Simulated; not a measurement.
Calculated with an electronic-structure code (gas phase, PBE0-D4/def2-TZVP geometries, no zero-point term in ΔE). CCSD(T)/CBS adds triple-zeta CCSD(T) − MP2 to the extrapolated MP2 energy (def2 sets, frozen cores). DFT in def2-TZVPP. B3LYP here is the variant with VWN-RPA as its local correlation; programs differ in this. For Br outer-core shells are correlated without core-valence functions, which leaves a few kJ/mol of doubt a bond. Scalar relativity is left out up to krypton. Each species was taken in one conformer, which may not be the lowest. Close contacts that the SMILES don't draw, and that count in the energies: Br···B 2.50 Å in `B[SiH](Cl)Br`; O···B 1.75 Å in `BC(C)=O`.

Consider the formal exchange of groups at a B–Si bond: `B[SiH](Cl)Br` + `C=CC(C)=O` → `BC(C)=O` + `C=C[SiH](Cl)Br`.

Q: Is it downhill or uphill in electronic energy at CCSD(T)/CBS, and by how much? (An estimate is asked.)

A: the program gave: Downhill: ΔE = -0.35 eV.

Q: What do these levels give: PBE-D4, ωB97M-V, BLYP, B3LYP, BHLYP, HF/CBS(def2)? (Best estimate.)

A: Computed: PBE-D4 -0.26, ωB97M-V -0.41, BLYP -0.32, B3LYP -0.33, BHLYP -0.34, HF/CBS(def2) -0.37 eV.

Largest T1 diagnostic among the species: 0.017.

At CCSD(T), def2-SVP lies +0.04 eV from the extrapolated value and def2-TZVPP +0.01 eV. Leaving LDA and LC-ωPBE aside and taking each functional with its dispersion term where it has one, the values, not all of them listed here, spread over 0.17 eV, from ωB97M-V to revPBE-D4.

Wall times of runs on species here (7 to 11 atoms): LC-wPBE/def2-TZVPP single point (3 runs), 1.9 to 3.3 s each; PBE0-D4/def2-TZVPP single point (4 runs), 2 to 4.1 s each; wB97M-V/def2-TZVPP single point (4 runs), 8 to 15 s each; PBE0-D4/def2-TZVP vibrational analysis (4 runs), 78 s to 2.5 min each. They ran on 2 to 4 threads of Arm Neoverse V1 or Arm Neoverse V2. The hosts were shared, so the times are rough. The program was a development build.
